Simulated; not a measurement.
Stepwise reaction of `CB(C)Cl` with hydrogen chloride, as a gas-phase model of exchange steps in deposition or etching. ΔE in kJ/mol; ΔG adds harmonic PBE0-D4 terms to CCSD(T)/CBS, at 1 bar.

Gas-phase electronic energies from the program, PBE0-D4/def2-TZVP geometries. CCSD(T)/CBS adds triple-zeta CCSD(T) − MP2 to the extrapolated MP2 energy (def2 sets, frozen cores). This one scheme is used for every species. DFT in def2-TZVPP. B3LYP here is the variant with VWN-RPA as its local correlation; programs differ in this.

| step | reaction | PBE-D4 | B3LYP-D4 | ωB97M-V | CCSD(T)/CBS | ΔG(400 K) |
| --- | --- | --- | --- | --- | --- | --- |
| 2 | `CB(Cl)Cl` + HCl → `ClB(Cl)Cl` + CH₄ | -71.3 | -70.0 | -67.3 | -65.7 | -47.4 |

(1) Give the row of step 1, `CB(C)Cl` + HCl → `CB(Cl)Cl` + CH₄. (Estimate.)

(2) By hand: ΔE of the 2 steps together at CCSD(T)/CBS.

## Answers

(1) Computed: 
```tsv
step	reaction	PBE-D4	B3LYP-D4	ωB97M-V	CCSD(T)/CBS	ΔG(400 K)
1	`CB(C)Cl` + HCl → `CB(Cl)Cl` + CH₄	-87.6	-87.0	-85.1	-83.9	-76.8
```

(2) (-83.9) + (-65.7) = -149.6 kJ/mol, or -74.8 kJ/mol a step.

In ΔE each step is higher than the one before. All are downhill at CCSD(T)/CBS. ΔG lies between -76.8 and -47.4 kJ/mol a step. PBE-D4 differs from CCSD(T)/CBS by -5.6 to -3.7 kJ/mol a step. Isolated molecules leave out the surface, adducts and barriers. Largest T1 diagnostic: 0.011.

Wall times of runs on species here (2 to 10 atoms): PBE-D4/def2-TZVPP single point (5 runs), 0.25 to 1.8 s each; B3LYP-D4/def2-TZVPP single point (5 runs), 0.25 to 3 s each; CCSD(T)/def2-TZVPP single point (5 runs), 0.25 to 53 s each; PBE0-D4/def2-TZVP vibrational analysis (5 runs), 1.5 to 86 s each. They ran on 2 to 4 threads of Arm Neoverse V1 (where recorded). Some hosts were shared with other jobs. The program was a development build.
